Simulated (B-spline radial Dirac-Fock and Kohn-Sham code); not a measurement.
# Scattering functions of Tm⁴¹⁺

System: the Tm⁴¹⁺ ion in the configuration [Ar] 3d10.

Input file task.json (cfg lists n, l and occupation; rrms is the nuclear radius in fm):

```json
{"items": [{
  "Z": 69,
  "q": 41,
  "cfg": [[1, 0, 2], [2, 0, 2], [2, 1, 6], [3, 0, 2], [3, 1, 6], [3, 2, 10]],
  "A": 169,
  "rrms": 5.2256,
  "do": ["scatter"],
  "s": [0.0, 0.07, 0.09, 0.11, 0.13, 0.17, 0.21, 0.26, 0.32, 0.4, 0.49, 0.61, 0.75, 0.94, 1.16, 1.44, 1.79, 2.22, 2.75, 3.41, 4.24, 5.26, 6.52],
  "pz": [0, 0.1, 0.2, 0.3, 0.4, 0.5, 0.6, 0.8, 1.0, 1.2, 1.4, 1.6, 1.8, 2.0, 2.5, 3.0, 4.0, 5.0, 7.0, 10.0, 15.0, 20.0, 30.0, 40.0, 60.0, 100.0],
  "hv_scatter": [2000, 5000, 8047.8, 10000, 17479.3, 50000, 500000, 1000000]
}]}
```

Launch: `python xray_run.py task.json out`

Method: Dirac-Fock orbitals of the configuration average with a finite nucleus. Computed with a radial finite-basis atomic code. f₀ is the Fourier transform of the spherical electron density, S the Waller-Hartree incoherent function, and s = sin θ/λ. The electron scattering factor follows from the Mott-Bethe formula f_e = 0.023934 Å⁻¹·(Z − f₀)/s².

```tsv
s (Å⁻¹)	f₀	S	f_e (Å)
0	28.000	0.000	–
0.07	27.967	0.028	200.426
0.09	27.945	0.046	121.310
0.11	27.918	0.068	81.261
0.13	27.886	0.095	58.227
0.17	27.805	0.162	34.116
0.21	27.703	0.246	22.413
0.26	27.547	0.376	14.677
0.32	27.317	0.565	9.743
0.4	26.943	0.873	6.291
0.49	26.434	1.288	4.243
0.61	25.623	1.945	2.790
0.75	24.514	2.833	1.893
0.94	22.789	4.191	1.252
1.16	20.597	5.883	0.861
1.44	17.728	8.058	0.592
1.79	14.368	10.597	0.408
2.22	10.991	13.269	0.282
2.75	8.154	15.890	0.193
3.41	6.213	18.369	0.129
4.24	5.018	20.673	0.085
5.26	4.066	22.693	0.056
6.52	3.057	24.339	0.037
```

f₀ starts at the number of electrons, 28, and has fallen to half at s ≈ 1.84 Å⁻¹. The sum of ⟨r²⟩ over the electrons is 0.9202 bohr². For an ion f_e diverges as s goes to zero, because of the net charge.
